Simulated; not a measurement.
Input:

Input:
```yaml
crystal:
  periodic: [false, false, false]
  atoms:
    - {symbol: P, position_ang: [-0.00000000, -0.00000000, -0.51471897]}
    - {symbol: O, position_ang: [0.00000000, 0.00000000, 0.96509806]}
basis:
  gaussian:
    orbitals: def2-TZVP
hamiltonian:
  xc: {name: r2SCAN}
magnetization: {spin_polarized: true, initial_magnetization: 1}
relax: {f_tol: 0.003, max_steps: 100}
```

Problem. What final total energy does it print?

Solution. -416.52221 Eh (r2SCAN/def2-TZVP). The basis has 68 functions.
